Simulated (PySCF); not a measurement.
**Ionisation energy along the 9-electron series**

Calculated with PySCF 2.14 and a two-component X2C-1e Hamiltonian (Gaussian nucleus, no Breit or QED terms), each ion in its own even-tempered basis scaled to its charge; GMP2 freezes nothing and drops the highest virtual spinors. Values in eV. NIST values: (m) measured, (s) semi-empirical, (t) theoretical.

```tsv
ion	configuration	GHF (spin-free)	GMP2 (spin-free)	GHF (screened spin-orbit)	GMP2 (screened spin-orbit)	NIST
Th⁸¹⁺	[He] 2s2 2p5	25447.0	25448.8	24510.3	24512.1	24480 ± 160 (t)
U⁸³⁺	[He] 2s2 2p5	26748.3	26750.2	25717.0	25718.7	25680 ± 190 (t)
```

Q: Fill in the row of Pa⁸²⁺.

A: configuration: [He] 2s2 2p5; GHF (spin-free): 26092.9; GMP2 (spin-free): 26094.8; GHF (screened spin-orbit): 25109.8; GMP2 (screened spin-orbit): 25111.5; NIST: 25080 ± 170 (t).
